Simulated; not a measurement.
```xyz
20

C    -0.7381    1.8449   -0.2098
C    -0.0182    0.4974   -0.2116
C    -0.0903   -0.1008   -1.6137
C     1.4419    0.7154    0.1754
C    -0.7120   -0.4262    0.8039
Si   -0.0666   -2.1757    1.0505
H    -1.7892    1.7278   -0.4881
H    -0.2767    2.5366   -0.9205
H    -0.7025    2.3067    0.7809
H     0.4488   -1.0495   -1.6769
H     0.3508    0.5811   -2.3458
H    -1.1268   -0.2859   -1.9098
H     2.0113   -0.2171    0.1473
H     1.5242    1.1260    1.1858
H     1.9211    1.4178   -0.5119
H    -1.7726   -0.5213    0.5380
H    -0.6993    0.0513    1.7921
H     1.3410   -2.1974    1.5332
H    -0.9114   -2.8453    2.0771
H    -0.1354   -2.9859   -0.1959
```

The species carries charge 0 and has multiplicity 1.

Q: List the PBE0/def2-TZVPP orbital energies in eV. (Best estimate.)

A: Computed: Occupied: -1802.15, -278.68, -277.92, -277.78, -277.78, -277.77, -144.51, -99.17, -99.17, -99.15, -23.22, -19.36, -19.28, -19.24, -15.36, -14.26, -12.85, -12.80, -12.28, -11.51, -11.04, -10.38, -10.25, -9.70, -9.69, -9.40, -9.04, -8.95, -8.37. Lowest empty: 0.66, 1.34, 1.59, 1.63, 1.96, 2.27, 2.39, 2.74.
